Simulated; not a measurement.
Fractional charge and spin in the 6s shell of francium: the spin-up occupation runs from 0 to 1 and the spin-down occupation from 0 to 1; the fullest corner is Fr2+, [Xe] 4f14 5d10 6p(up 2.5, down 2.5) 6s(up 1, down 1). Calculated with a radial shooting solver on a logarithmic mesh with Libxc functionals: scalar-relativistic Kohn-Sham, SCAN, spin-polarised, spherical densities, finite nucleus; meta-GGA in the generalised Kohn-Sham scheme; Fermi nuclear charge, rms radius of each element as measured or else 0.836 A^(1/3) + 0.57 fm. Energy (eV) minus the two flat planes that join the four corners (they meet along the diagonal where the two added fractions sum to one electron); zero is where a piecewise linear energy would lie.

down \ up       0    0.25     0.5    0.75       1
0           0.000  -1.090  -1.457  -1.093   0.000
0.25       -1.090  -1.365  -0.926   0.232  -1.042
0.5        -1.457  -0.926   0.309  -0.898  -1.391
0.75       -1.093   0.232  -0.898  -1.320  -1.044
1           0.000  -1.042  -1.391  -1.044   0.000

Corners above the fullest one (they belong to Fr3+ and the next ion): (up 1, down 0) 50.035 eV, (up 0, down 1) 50.035 eV, (up 0, down 0) 112.69 eV. With half an added electron in each spin the energy lies 0.309 eV from the planes, and with half an added electron in spin up alone -1.457 eV. The planes are only a guide here: the flat-plane condition holds for ground states with one frontier orbital, while this shell lies below other occupied shells, so the corners above the fullest one are inner-hole states and not the ground states of those ions.

Time and hardware: 15 timed runs behind this needed 0.23 to 0.31 s of wall time each (median 0.3 s), on one thread (processor not recorded).
